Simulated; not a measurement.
Relaxation of a periodic cell of 13 atoms, Hf$_{4}$S$_{8}$F (surface 1T-HfS2 monolayer, adsorbate F), to a largest force component of 0.03 eV/Å in at most 60 steps.

Level of theory: DFT PBE, scalar-relativistic, plane waves, PAW. Settings: cutoff 420 eV, k mesh 2x2x1, fermi-dirac smearing 0.02 eV, spin collinear.

```xyz
13
Lattice="7.3000 0.0000 0.0000 -3.6500 6.3220 0.0000 0.0000 0.0000 13.9000" Properties=species:S:1:pos:R:3
Hf 0.000 0.000 2.450
S 1.825 1.054 3.900
S 0.000 2.107 1.000
Hf -1.825 3.161 2.450
S 0.000 4.215 3.900
S -1.825 5.268 1.000
Hf 3.650 0.000 2.450
S 5.475 1.054 3.900
S 3.650 2.107 1.000
Hf 1.825 3.161 2.450
S 3.650 4.215 3.900
S 1.825 5.268 1.000
F 0.957 5.818 4.580
```

Q: Where does it end, and by what steps?

A: It converged. Limits of this set-up: coarse k mesh, slab without dipole correction. After 10 steps the energy has fallen by 2.143 eV; F13 moved furthest, 1.08 Å.

| step | energy less start (eV) | largest force component (eV/Å) | accepted |
| --- | --- | --- | --- |
| 0 | 0.0000 | 3.260 | yes |
| 1 | -1.0401 | 1.931 | yes |
| 2 | -1.6640 | 1.421 | yes |
| 3 | -1.9385 | 0.437 | yes |
| 4 | -2.0447 | 0.287 | yes |
| 5 | -2.0620 | 0.134 | yes |
| 6 | -2.0821 | 0.336 | yes |
| 7 | -2.1223 | 0.551 | yes |
| 8 | -2.1097 | 0.474 | no |
| 9 | -2.1414 | 0.144 | yes |
| 10 | -2.1426 | 0.015 | yes |

```xyz
13
Lattice="7.3000 0.0000 0.0000 -3.6500 6.3220 0.0000 0.0000 0.0000 13.9000" Properties=species:S:1:pos:R:3
Hf 0.073 -0.037 2.258
S 1.628 1.171 3.842
S 0.074 2.068 0.760
Hf -1.750 3.121 2.254
S 0.071 3.862 3.841
S -1.576 5.332 1.059
Hf 3.725 -0.039 3.032
S 5.820 1.173 3.840
S 3.722 1.866 1.059
Hf 1.896 3.121 2.259
S 3.724 4.176 3.726
S 1.723 5.331 1.059
F 0.078 6.282 4.992
```

Time of the run: 71 s on 4 threads of Intel(R) Xeon(R) Platinum 8488C (Sapphire Rapids), on a shared host, peak memory 1.6 GiB.
